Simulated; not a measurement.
Results of a calculation; reference values are marked as such.
Problem. All-electron atom: the plutonium ion Pu39+ in [Kr] 4d10 4f9 (the NIST ground configuration). Level of theory: scalar-relativistic Kohn-Sham, exchange-only LDA, spin-polarised, spherical densities, point nucleus; open shells are filled with parallel spins first (spin-orbit coupling, left out, can overturn this in heavy ions) (a radial shooting solver on a logarithmic mesh with Libxc functionals). Some entries of the table are withheld. Estimate them.

orbital,occ.,eigenvalue (eV),r(max) (bohr)
1s down,1,-123791.7,0.007802
1s up,1,-123791.6,0.007802
2s up,1,-24519.16,0.04668
2s down,1,-24518.69,0.04668
2p up,3,-20460.24,0.04016
2p down,3,-20459.82,0.04016
3s up,1,-7297.384,0.1322
3s down,1,-7289.711,0.1322
3p up,3,-6175.270,0.1355
3p down,3,-6167.156,0.1354
3d up,5,-5242.777,0.1108
3d down,5,-5236.321,0.1107
4s up,1,-2857.911,0.2900
4s down,1,-2847.023,0.2901
4p up,3,-2476.720,0.3092
4p down,3,-2466.581,0.3094
4d up,5,-2115.248,0.3086
4d down,5,-2105.248,0.3088
4f up,7,-1753.460,(1)
4f down,2,-1741.997,(2)
5s up,0,(3),0.5543
5s down,0,(4),0.5553
5p up,0,-1327.014,0.5962
5p down,0,-1322.317,0.5973

Solution. 
(1) 4f up r(max) (bohr): 0.2599
(2) 4f down r(max) (bohr): 0.2603
(3) 5s up eigenvalue (eV): -1480.423
(4) 5s down eigenvalue (eV): -1475.152

The run behind this took 0.22 s of wall time on one thread (processor not recorded).
